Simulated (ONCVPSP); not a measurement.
## europium (Eu): ONCV pseudisation with LDA (Perdew-Zunger), scalar-relativistic reference atom.

| Item | Value |
| --- | --- |
| Element | Eu |
| Generator | ONCVPSP 4.0.1 |
| Type | optimised norm-conserving Vanderbilt (ONCV) |
| Functional | LDA (Perdew-Zunger) |
| Relativity | scalar-relativistic |
| Frozen core | [Kr] 4d10 4f7 |
| Valence charge | 10 |
| Reference configuration | 5s2 5p6 5d1 6s1 |
| Partial waves | 5s+6s: rc 2.10 bohr, ncon 5, nbas 9, qcut 6 1/bohr, 2 projectors; 5p: rc 1.50 bohr, ncon 3, nbas 7, qcut 6.5 1/bohr, 2 projectors, debl 1 Ha; 5d: rc 3.30 bohr, ncon 4, nbas 9, qcut 4.8 1/bohr, 2 projectors, debl 3.3 Ha |
| Local potential | polynomial inside 0.95 bohr (lpopt 5, dvloc0 0 Ha) |
| Core correction | none |

Q: Is a potential produced?

A: No. ONCVPSP 4.0.1 stopped with "sratom123: lschfb convergence ERROR n,l,iter= 4 3 4": the all-electron bound-state solver failed for one shell.

Run time: the ONCVPSP run behind this lasted 0.04 s of wall time on one thread (processor not recorded).
